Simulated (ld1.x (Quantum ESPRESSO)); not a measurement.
Configuration tests for Cr (Z = 24) (ultrasoft)

```json
{"Element": "Cr (Z = 24)", "Generator": "ld1.x (Quantum ESPRESSO) 7.5", "Type": "ultrasoft", "Functional": "PW91", "Relativity": "fully relativistic", "Frozen core": "[Ar]", "Valence charge": "6", "Reference configuration": "3d5 4s0 4p0 (charge +1)", "Partial waves": "4s (bound, empty): rcut 1.55, rcutus 1.95 bohr; 4s channel at -0.05 Ry: rcut 1.55, rcutus 1.95 bohr; 4p (bound, empty): rcut 2.40, rcutus 2.75 bohr; 4p channel at 1.8 Ry: rcut 2.40, rcutus 2.75 bohr; 3d (bound): rcut 1.30, rcutus 1.45 bohr; 3d channel at 1.35 Ry: rcut 1.30, rcutus 1.45 bohr", "Local potential": "all-electron potential smoothed inside 2.40 bohr (lloc = -2)", "Core correction": "a·sin(br)/r model core, default radius (core density twice the valence density)", "Augmentation charge": "built from norm-conserving waves at rcut, not smoothed further"}
```

Open shells are filled in proportion to 2j + 1 (rel_dist='average').

Energies are relative to the spin-unpolarised reference configuration 3d5 4s0 4p0; without spin polarisation the order of configurations can differ from experiment. Not all tests gave a result: 3 of 7 tests not solved or not reliable. Left out of the table: 3d5 4s1 4p0 (solver errors, printed error -2.9 eV); 3d4 4s2 4p0 (solver errors, printed error -259 eV); 3d4 4s1 4p0 (solver errors, printed error +4.1 eV). The frozen-core shift is the all-electron ΔE with the core orbitals held at their reference shape minus the fully relaxed ΔE.

Its overlap operator is not positive definite in a basis up to 400 Ry (lowest eigenvalue s -0.0009), so the file is unfit for use: the generalised eigenproblem breaks down once the basis is large enough, and its test numbers describe a broken file.

```csv
valence configuration,charge,ΔE all-electron (eV),error AE − PS (meV),frozen-core shift (meV)
3d4 4s0 4p0,+2,16.126,-296,+143
3d3 4s0 4p0,+3,46.973,-1596,+1047
3d6 4s0 4p0,0,-5.218,-50,+11
3d5 4s0 4p1,0,-3.794,-6.8,+2.0
```

Levels in the configuration 3d5 4s0 4p1:

```tsv
level	all-electron (eV)	pseudo (eV)
3d j=3/2	-4.373	-4.420
3d j=5/2	-4.294	-4.341
4p j=1/2	-1.763	-1.756
4p j=3/2	-1.733	-1.726
```

A Bessel basis up to 400 Ry misses an occupied level by 0.05 Ry, so cutoffs and ghosts were not judged.

Timing: the run behind this took 4.2 s of wall time on one thread (processor not recorded).
